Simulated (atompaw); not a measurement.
## Cutoff test, Ho (Z = 67), PAW (atompaw)

* Element: holmium
* Generator: atompaw 4.2.0.5
* Type: PAW
* Functional: PBEsol
* Relativity: scalar-relativistic
* Frozen core: [Xe]
* Valence charge: 13
* Reference configuration: 4f10 5d1 6s2 6p0
* Partial waves: 6s (bound); 6s channel at 2.3 Ry; 6p (bound, empty); 6p channel at 1.6 Ry; 5d (bound); 5d channel at 2.7 Ry; 4f (bound); 4f channel at 2.15 Ry
* Local potential: troulliermartins scheme with l = 4 at 1 Ry, radius 2.50 bohr
* Core correction: smooth core density matched at 2.00 bohr
* Augmentation charge: sinc compensation charge, radius 2.65 bohr; PAW radius 3.00 bohr; waves and projectors: bloechl

The pseudo-atom Hamiltonian at the reference potential is diagonalised in spherical Bessel functions j_l(qr) that vanish at 20 bohr, with q² up to the cutoff. All-electron valence levels (Ry): 6s -0.3203, 6p -0.0964, 5d -0.1633, 4f -0.6902.

Task: How do the lowest levels (Ry) of each channel move with the cutoff, and are there ghosts?

Result:

| cutoff (Ry) | s #1 | s #2 | p #1 | p #2 | p #3 | d #1 | d #2 | f #1 | f #2 | Σ f·Δε (mRy) |
| --- | --- | --- | --- | --- | --- | --- | --- | --- | --- | --- |
| 8 | -0.3199 | -0.2500 | -0.0970 | 0.0458 | 0.1711 | -0.0735 | 0.0594 | -0.4535 | 0.0990 | 2457.6 |
| 12 | -1.2502 | -0.3199 | -0.7436 | -0.0962 | 0.0459 | -0.1316 | 0.0538 | -0.6119 | 0.0989 | 815.7 |
| 18 | -1.5372 | -0.3203 | -1.4548 | -0.0963 | 0.0458 | -0.1601 | 0.0520 | -0.6688 | 0.0988 | 217.2 |
| 30 | -1.5502 | -0.3203 | -1.5457 | -0.0963 | 0.0458 | -0.1632 | 0.0518 | -0.6889 | 0.0988 | 12.5 |
| 40 | -1.5506 | -0.3203 | -1.5460 | -0.0963 | 0.0458 | -0.1633 | 0.0518 | -0.6901 | 0.0988 | 0.6 |
| 50 | -1.5508 | -0.3203 | -1.5467 | -0.0963 | 0.0458 | -0.1633 | 0.0518 | -0.6902 | 0.0988 | 0.0 |
| 400 | -1.5508 | -0.3203 | -1.5468 | -0.0963 | 0.0458 | -0.1633 | 0.0518 | -0.6902 | 0.0988 | 0.0 |

Result: ghost states, extra bound levels that the all-electron valence spectrum of the same l lacks: s at -21.1 eV, p at -21.0 eV (a true bound ghost makes a file unfit for plane-wave use); 10 mRy is reached at 35 Ry and 1 mRy at 40 Ry.

Timing: the atompaw run behind this took 14 s of wall time on one thread (processor not recorded).
